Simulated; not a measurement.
Computed with an electronic-structure code on PBE0-D4/def2-TZVP structures; ΔE is electronic, products minus reactants. CCSD(T)/CBS adds triple-zeta CCSD(T) − MP2 to the extrapolated MP2 energy (def2 sets, frozen cores). This one scheme is used for every species. DFT in def2-TZVPP. B3LYP here is the variant with VWN-RPA as its local correlation; programs differ in this. Each species was taken in one conformer, which may not be the lowest.

Consider the formal exchange of groups at the Si–Si bond: `O[SiH](O)[SiH](F)F` + fluoromethane → `O[SiH](O)CF` + `F[SiH2]F`.

`O[SiH](O)[SiH](F)F`:

```xyz
10

O     1.740   -0.863   -0.098
Si    0.112   -0.691   -0.264
O    -0.656   -1.611    0.850
Si   -0.545    1.501    0.274
F     0.269    2.507   -0.664
F    -2.088    1.714   -0.064
H     2.275   -0.864   -0.893
H    -0.257   -1.069   -1.660
H    -0.518   -2.560    0.844
H    -0.334    1.936    1.675
```

`CF`:

Cartesian coordinates in Å:
```
C -0.041 0.030 0.034
F 0.879 -0.650 -0.732
H -0.878 0.334 -0.599
H 0.437 0.913 0.466
H -0.397 -0.626 0.831
```

`O[SiH](O)CF`:

Cartesian coordinates in Å:
```
O 1.654 0.033 -0.655
Si 0.283 -0.670 -0.091
O -0.519 -1.377 -1.327
C -0.744 0.703 0.710
F 0.116 1.500 1.480
H 1.969 0.795 -0.164
H 0.557 -1.755 0.876
H -0.570 -0.901 -2.157
H -1.532 0.324 1.368
H -1.214 1.349 -0.040
```

`F[SiH2]F`:

Z-matrix (Å, degrees):
```
Si
F 1 1.586
F 1 1.586 2 108.0
H 1 1.474 2 108.5 3 117.4
H 1 1.474 2 108.5 3 -117.4
```

| species | B3LYP energy (Eh) |
| --- | --- |
| `O[SiH](O)[SiH](F)F` | -931.98088 |
| `CF` | -139.80812 |
| `O[SiH](O)CF` | -581.15896 |
| `F[SiH2]F` | -490.63345 |

(1) Work out ΔE.

Largest T1 diagnostic among the species: 0.012.

## Answers

(1) ΔE = (-581.15896) + (-490.63345) − (-931.98088) − (-139.80812) = -0.00341 Eh = -9.0 kJ/mol. CCSD(T)/CBS gives -12.9 kJ/mol.

From PBE to PBE0 (25 % exact exchange), in def2-TZVPP and without D4, ΔE moves by −3.5 kJ/mol.

Wall times of runs on species here (5 to 10 atoms): PBE0-D4/def2-TZVPP single point (4 runs), 0.55 to 4.9 s each on 2 to 4 threads; PBE0-D4/def2-TZVP vibrational analysis (2 runs), 4.1 to 7.5 s each on 2 to 4 threads; CCSD(T)/def2-TZVPP single point (4 runs), 1.5 s to 2.2 min each on 2 to 4 threads, plus one NVIDIA H100 GPU for one of the runs; PBE0-D4/def2-TZVP relaxation (4 runs), 2.6 s to 1.9 min each on 2 to 4 threads, plus one NVIDIA H100 GPU for one of the runs. They ran on various AMD EPYC and Arm Neoverse processors (where recorded). Some hosts and some GPUs were shared, and the program was a development build.
